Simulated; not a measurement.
Neutral copernicium inside a hard spherical wall (all orbitals vanish at R), configuration held at [Rn] 5f14 6d10 7s2 and not refilled when levels cross. All-electron calculation, scalar-relativistic Kohn-Sham, PBE, spin-polarised, spherical densities, finite nucleus; Fermi nuclear charge, rms radius 6.07 fm (estimated from 0.836 A^(1/3) + 0.57 fm). Program: a radial shooting solver on a logarithmic mesh with Libxc functionals. Eigenvalues in eV for spin up, with the zero of energy where the potential of the charges vanishes at infinity; a dash marks a level that is unbound or too diffuse for the functional's potential to be trusted. A positive occupied level is held by the wall or, in an anion where self-interaction has pushed it up, behind a barrier. The pressure on the wall is -dE/dV.

| R (bohr) | E (hartree) | kinetic (hartree) | e(5f) | e(6p) | e(7s) | e(6d) | e(7p, empty) | e(7d, empty) | pressure (GPa) |
|---|---|---|---|---|---|---|---|---|---|
| free | -46909.0737 | 62071.089 | -72.549 | -61.140 | -9.266 | -8.090 | - | - | 0 |
| 10 | -46909.0737 | 62071.090 | -72.547 | -61.138 | -9.264 | -8.088 | -0.714 | 3.096 | 0.000806 |
| 8 | -46909.0732 | 62071.097 | -72.515 | -61.107 | -9.237 | -8.059 | -0.384 | 4.915 | 0.0318 |
| 7 | -46909.0710 | 62071.121 | -72.419 | -61.014 | -9.157 | -7.975 | 0.072 | 6.718 | 0.206 |
| 6 | -46909.0603 | 62071.221 | -72.082 | -60.689 | -8.867 | -7.682 | 1.089 | 9.913 | 1.40 |
| 5 | -46909.0058 | 62071.635 | -70.945 | -59.609 | -7.847 | -6.713 | 3.608 | 16.224 | 10.4 |
| 4 | -46908.7081 | 62073.455 | -67.142 | -56.112 | -4.104 | -3.497 | 10.899 | 30.895 | 92.7 |
| 3.5 | -46908.1842 | 62076.244 | -62.613 | -52.093 | 0.914 | 0.412 | 19.686 | 46.143 | 309 |
| 3 | -46906.7872 | 62083.009 | -54.168 | -44.846 | 11.772 | 8.094 | 37.551 | 73.850 | 1160 |
| 1.5 | -46822.1252 | 62414.289 | 86.449 | 106.15 | 357.79 | 205.31 | 484.90 | 606.55 | 286000 |

Time and hardware: 10 timed runs behind this needed 0.3 to 0.4 s of wall time each (median 0.35 s), on one thread (processor not recorded).
